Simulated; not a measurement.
Program: an electronic-structure code. Geometries: PBE0-D4/def2-TZVP. ΔE: electronic, gas phase. CBS: MP2 limit from def2 TZ/QZ plus the TZ coupled-cluster correction, frozen cores. This one scheme is used for every species. Functionals use def2-TZVPP. For Ge outer-core shells are correlated without core-valence functions, which leaves a few kJ/mol of doubt a bond. Scalar relativity is left out up to krypton. One conformer a species, not always the lowest.

`[SiH3][GeH2][SH]` + `CC(=O)C#N` → `N#[C][GeH2][SH]` + `CC(=O)[SiH3]`  (formal exchange of groups at a Ge–Si bond)

```
             level  ΔE (kcal/mol)
       LDA (SPW92)            4.4
    MP2/def2-TZVPP           -1.1
CCSD(T)/def2-TZVPP           -1.0
SCS-MP2/def2-QZVPP           -1.9
```

(1) What does CCSD(T)/CBS give? (An estimate is asked.)

Largest T1 diagnostic among the species: 0.015.

## Answers

(1) Computed: -0.8 kcal/mol. The listed levels differ from it by 5.2, -0.3, -0.2, -1.1 kcal/mol.

In def2-TZVPP, CCSD(T) changes the Hartree–Fock value by +1.5 kcal/mol (the triples alone add +0.2 kcal/mol) and MP2 changes it by +1.4 kcal/mol. Leaving LDA and LC-ωPBE aside and taking each functional with its dispersion term where it has one, the values, not all of them listed here, spread over 4.0 kcal/mol, from ωB97M-V to PBE-D4. LDA lies +1.3 kcal/mol from PBE without D4. From BLYP to BHLYP (50 % exact exchange), in def2-TZVPP and without D4, ΔE moves by −1.2 kcal/mol.

CCSD(T)/CBS has its own doubt, a few kJ/mol and more with outer-core shells, so smaller differences from it don't rank the levels.

Wall times of runs on species here (7 to 10 atoms): PBE-D4/def2-TZVPP single point (4 runs), 1.6 to 3.6 s each on 2 threads; PBE0-D4/def2-TZVP vibrational analysis (4 runs), 61 s to 2.8 min each on 2 threads, plus one NVIDIA H100 GPU for one of the runs. They ran on various AMD EPYC and Intel Xeon processors. The hosts and some GPUs were shared, and the program was a development build.
